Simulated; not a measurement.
Consider the redistribution: `CO[SiH](F)[Se]C` + `BC#N` → `B[Se]C` + `CO[SiH](F)C#N`.

Program: an electronic-structure code. Geometries: PBE0-D4/def2-TZVP. ΔE: electronic, gas phase. CBS: MP2 limit from def2 TZ/QZ plus the TZ coupled-cluster correction, frozen cores. This one scheme is used for every species. DFT in def2-TZVPP. For Se outer-core shells are correlated without core-valence functions, which leaves a few kJ/mol of doubt a bond. Scalar relativity is left out up to krypton. Each species was taken in one conformer, which may not be the lowest.

| level | ΔE (eV) |
| --- | --- |
| r2SCAN | -0.31 |
| CCSD(T)/def2-TZVPP | -0.39 |

(1) What does CCSD(T)/CBS give? (An estimate is asked.)

Largest T1 diagnostic among the species: 0.014.

Results:

(1) The calculation gave: -0.34 eV. The listed levels differ from it by 0.03, -0.05 eV.

In def2-TZVPP, CCSD(T) changes the Hartree–Fock value by −0.15 eV (the triples alone add −0.02 eV) and MP2 changes it by −0.14 eV. The D4 term adds +0.05 eV with B3LYP and +0.03 eV with PBE0; it sums over pairs of atoms, weighted by their polarisabilities, and B3LYP, whose exchange is more repulsive, gets the larger term.

B3LYP here is the variant with VWN-RPA as its local correlation; programs differ in this.

CCSD(T)/CBS has its own doubt, a few kJ/mol and more with outer-core shells, so smaller differences from it don't rank the levels.

Wall times of runs on species here (5 to 13 atoms): PBE0-D4/def2-TZVPP single point (4 runs), 0.7 to 4 s each on 2 to 4 threads, plus one NVIDIA H100 GPU for one of the runs; PBE0-D4/def2-TZVP vibrational analysis (3 runs), 11 s to 3.3 min each on 2 to 4 threads. They ran on AMD EPYC 7R13 or Arm Neoverse V1 (where recorded). Some hosts and some GPUs were shared, so the times are rough. The program was a development build.
